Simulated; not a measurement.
Reactions of `O[SiH2][AsH2]`.

Program: an electronic-structure code. Geometries: PBE0-D4/def2-TZVP. ΔE: electronic, gas phase. CBS: MP2 limit from def2 TZ/QZ plus the TZ coupled-cluster correction, frozen cores. This one scheme is used for every species, atoms too. No spin–orbit coupling; open shells (•) take unrestricted orbitals. Spin–orbit coupling would lower the free atoms: a little for O, Si. Bonds to As, Ge, Zn are less sure, by a few kJ/mol each and by 10 to 20 or more in all where they break to atoms, as the def2 sets lack core-valence functions. Scalar relativity is left out up to krypton. Each species was taken in one conformer, which may not be the lowest.

Problem. Order these by ΔE at CCSD(T)/CBS, lowest first. (Best estimate.)
A. `O[SiH2][AsH2]` + `[SiH3]N[SiH2]S` → `O[SiH2][SiH2]S` + `[SiH3]N[AsH2]`
B. `O[SiH2][AsH2]` + `C[SiH](N)O` → `C[SiH](O)N[SiH2]O` + `[AsH3]`
C. `O[SiH2][AsH2]` + `[NH2][ZnH]` → `O[SiH2][NH][ZnH]` + `[AsH3]`
D. `O[SiH2][AsH2]` → `[SiH3]O[AsH2]`
E. `O[SiH2][AsH2]` + CH₃SH → `CS[AsH2]` + `O[SiH3]`
F. `O[SiH2][AsH2]` + `C=CCCO` → `OCC[AsH2]` + `C=C[SiH2]O`
G. `O[SiH2][AsH2]` → As• + 5 H• + O• + Si•
H. `O[SiH2][AsH2]` + `[NH2][GeH2][CH2][SiH3]` → `[NH2][GeH2][SiH2]O` + `[SiH3]C[AsH2]`

Solution. C (-64.7 kJ/mol), B (-54.0 kJ/mol), E (+12.7 kJ/mol), F (+26.3 kJ/mol), H (+41.7 kJ/mol), D (+58.4 kJ/mol), A (+131.9 kJ/mol), G (+2417.8 kJ/mol).

Largest T1 diagnostic: 0.016, for `[NH2][ZnH]`.

Wall-clock times of runs on species here (4 to 15 atoms): PBE0-D4/def2-TZVP relaxation (19 runs), 1.4 s to 1.7 min each on 2 to 4 threads, plus one NVIDIA H100 GPU for one of the runs; PBE0-D4/def2-TZVP vibrational analysis (13 runs), 4.7 s to 4 min each on 2 to 4 threads. They ran on various AMD EPYC, Arm Neoverse and Intel Xeon processors (where recorded). Some hosts and some GPUs were shared, so the times are rough. The program was a development build.
